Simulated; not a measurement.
Molecular dynamics of AlClF2H4Si

Input:

```yaml
crystal:
  periodic: [false, false, false]
  atoms:
    - { symbol: Al, position_ang: [-0.3897, -1.3706, -0.0772] }
    - { symbol: Cl, position_ang: [-1.7973, -0.2687, -1.9654] }
    - { symbol: F, position_ang: [0.7628, -2.3981, -0.6436] }
    - { symbol: F, position_ang: [-1.2525, -1.7862, 1.2606] }
    - { symbol: H, position_ang: [-0.5925, 0.2094, -0.7692] }
    - { symbol: Si, position_ang: [0.594, 1.1183, 0.363] }
    - { symbol: H, position_ang: [1.1334, 2.0848, -0.5943] }
    - { symbol: H, position_ang: [1.751, 0.5602, 1.0822] }
    - { symbol: H, position_ang: [-0.2092, 1.8509, 1.3439] }
magnetization:
  spin_polarized: true
basis:
  gaussian: { orbitals: STO-3G }
hamiltonian:
  xc: pbe0
  dispersion: d4
md:
  timestep: 0.5
  n_steps: 150
  ensemble: nve
  temperature: 100.0
  initial_velocities: maxwell_boltzmann
  seed: 51354
```

Command:

```bash
$ dft run input.yaml --threads 1 --pin off --max-ram 2048MiB --backend cpu --events-out ev --progress --plain --runs-dir out
```

It starts from a rough guess of a transition structure, not a stationary point.

Output, in part (step lines, the closing report, with atoms numbered from 0):

```
md step     0: t =     0.00 fs  T =   100.0 K  F+E_penalty+E_count = -32096.99575148 eV  E_kin = 0.090482 eV  conserved = -32096.90526948 eV  (25 SCF iters)
md step     1: t =     0.50 fs  T =    96.4 K  F+E_penalty+E_count = -32096.99259199 eV  E_kin = 0.087260 eV  conserved = -32096.90533175 eV  (21 SCF iters)
md step     2: t =     1.00 fs  T =    99.5 K  F+E_penalty+E_count = -32096.99537469 eV  E_kin = 0.090000 eV  conserved = -32096.90537431 eV  (21 SCF iters)
md step     3: t =     1.50 fs  T =   108.4 K  F+E_penalty+E_count = -32097.00348313 eV  E_kin = 0.098101 eV  conserved = -32096.90538188 eV  (23 SCF iters)
md step     4: t =     2.00 fs  T =   123.2 K  F+E_penalty+E_count = -32097.01685940 eV  E_kin = 0.111511 eV  conserved = -32096.90534796 eV  (23 SCF iters)
md step     5: t =     2.50 fs  T =   144.6 K  F+E_penalty+E_count = -32097.03608719 eV  E_kin = 0.130805 eV  conserved = -32096.90528197 eV  (23 SCF iters)
md step     6: t =     3.00 fs  T =   173.5 K  F+E_penalty+E_count = -32097.06223824 eV  E_kin = 0.157028 eV  conserved = -32096.90521068 eV  (24 SCF iters)
md step     7: t =     3.50 fs  T =   211.4 K  F+E_penalty+E_count = -32097.09646754 eV  E_kin = 0.191300 eV  conserved = -32096.90516786 eV  (24 SCF iters)
[... lines left out ...]
Total energy: -32098.48476235 eV, -1179.5975578818 hartree
Atom 0 at    -0.755213    -1.888485    -0.358611 Å, force     0.126336     2.964660    -0.025381 eV/Å
Atom 1 at    -1.898996    -0.598987    -1.887405 Å, force     1.421457    -1.927627     1.828404 eV/Å
Atom 2 at     0.870323    -2.191601    -0.766789 Å, force    -2.557718     0.061114     0.661567 eV/Å
Atom 3 at    -1.369457    -1.536304     1.200823 Å, force     1.051608    -1.053380    -2.463013 eV/Å
Atom 4 at     1.499027     2.598570    -0.161484 Å, force     1.324641     3.012332    -3.108844 eV/Å
Atom 5 at     1.003560     1.652674     0.602405 Å, force    -0.979332    -2.386779     3.128706 eV/Å
Atom 6 at     2.023815     1.568138     1.616424 Å, force    -0.140936    -0.408338     0.217418 eV/Å
Atom 7 at     0.887218     0.371942    -0.061215 Å, force    -0.250729     0.143055     0.020242 eV/Å
Atom 8 at    -0.200417     2.154090     1.236688 Å, force     0.004674    -0.405038    -0.259100 eV/Å
Dipole moment:     0.254492    -0.676270     0.416053 e Å
```

The steps, from the saved trajectory:

```tsv
time (fs)	T (K)	potential energy less start (eV)	conserved less start (meV/atom)
0.0	100	0.000	0.00
2.5	145	-0.040	0.00
5.0	380	-0.253	-0.03
7.5	629	-0.482	-0.31
10.0	341	-0.216	0.17
12.5	858	-0.689	-0.37
15.0	1096	-0.903	-0.18
17.5	985	-0.800	0.09
20.0	1475	-1.244	-0.07
22.5	1871	-1.608	-0.68
25.0	1831	-1.565	0.07
27.5	2390	-2.076	-0.53
30.0	1888	-1.617	0.10
32.5	2120	-1.830	-0.24
35.0	1972	-1.698	-0.49
37.5	1696	-1.445	-0.19
40.0	1808	-1.548	-0.26
42.5	1549	-1.311	0.10
45.0	2096	-1.809	-0.27
47.5	2194	-1.899	-0.42
50.0	2354	-2.042	-0.33
52.5	2605	-2.269	-0.32
55.0	2187	-1.888	0.05
57.5	2388	-2.073	-0.25
60.0	2180	-1.885	-0.33
62.5	2000	-1.722	-0.33
65.0	1753	-1.498	-0.22
67.5	1199	-0.994	0.07
70.0	1460	-1.232	-0.17
72.5	1588	-1.350	-0.39
75.0	1744	-1.489	-0.19
```

All steps were run. The conserved energy stayed within 0.86 meV per atom of its start (net change -0.19 meV per atom), so the integration is sound. The system heated up, since it started high on the potential surface and ran downhill. A run of 0.075 ps of so small a system gives no equilibrium averages. The orbitals stay closed-shell, which can raise the energy where a bond breaks towards radicals; this wasn't checked here. Limits of this set-up: minimal basis.

The step under study would form Al1–Si6, Cl2–H5 and break Al1–Cl2, H5–Si6. These pairs go: Al1–Si6 2.71 → 4.07 Å, Cl2–H5 1.76 → 4.97 Å, Al1–Cl2 2.60 → 2.30 Å, H5–Si6 1.88 → 1.31 Å. In the last frame they stand as before the step (other bonds may differ from the relaxed reactants and products). Also parted: Al1–H5 1.74 → 5.03 Å. It ends as AlClF2 + H4Si. Pairs count as bonded within 1.25 times the sum of covalent radii (0.12 Å more for H–H).

Last frame:

```xyz
9
Properties=species:S:1:pos:R:3
Al -0.755 -1.889 -0.359
Cl -1.899 -0.599 -1.887
F 0.870 -2.192 -0.767
F -1.369 -1.536 1.201
H 1.499 2.599 -0.162
Si 1.004 1.653 0.602
H 2.024 1.568 1.616
H 0.887 0.372 -0.061
H -0.200 2.154 1.237
```

Time of the run: 6.6 min on 1 CPU thread of a shared host.
